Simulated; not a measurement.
Values are calculated unless marked as measured or tabulated.
Ionisation of neutral plutonium, [Rn] 5f6 7s2, to Pu+, [Rn] 5f6 7s1, under several functionals. Dirac Kohn-Sham, spin-unpolarised, spherical densities, finite nucleus; open shells are shared between the two j in proportion to 2j + 1; a radial shooting solver on a logarithmic mesh with Libxc functionals.

functional         E(Pu) (hartree)  Exc (hartree)  IE (eV)  -e(HOMO) (eV)  <r> HOMO (bohr)  IE error (eV)
exchange-only LDA      -29644.9528      -473.1944    5.711          0.492            1.515         -0.315
PW91                   -29672.0263      -500.5215    6.381          1.520            1.487         +0.356
RPBE                   -29670.4062      -498.8847    6.224          1.455            1.485         +0.199
Wu-Cohen GGA           -29667.9334      -496.3920    6.353          1.485            1.488         +0.327

NIST Atomic Spectra Database: 6.026 eV (measured). Closest: RPBE. The Delta-SCF values span 0.67 eV, the total energies 27.07 hartree. The highest occupied level is 5f7/2. Spin polarisation and multiplet splitting are left out, so open shells lie too high by an amount that depends on their filling. Sharing an open shell by 2j + 1 raises it above the true ground level by a part of the spin-orbit splitting, which enters the differences from NIST.

Beside tabulated values, note that spin-unpolarised runs miss the spin-polarisation part of the exchange energy of open shells.

Cost: 8 timed runs behind this took 0.28 to 0.35 s of wall time each (median 0.3 s), on one thread (processor not recorded).
